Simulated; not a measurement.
The gradient vanishes at this geometry of [SiH3]+ (point group D3h).

```xyz
4

Si     0.0000     0.0000     0.0000
H     -0.7415     0.0000     1.2843
H     -0.7415     0.0000    -1.2843
H      1.4830     0.0000     0.0000
```
Charge +1, spin multiplicity 1.

Q: Minimum or saddle, according to PBE-D3(BJ)/def2-TZVP, restricted as run?

A: Minimum. Harmonic wavenumbers (cm⁻¹): 807, 905, 905, 2196, 2280, 2280. The finite-difference Hessian keeps the D3 coordination weights fixed.
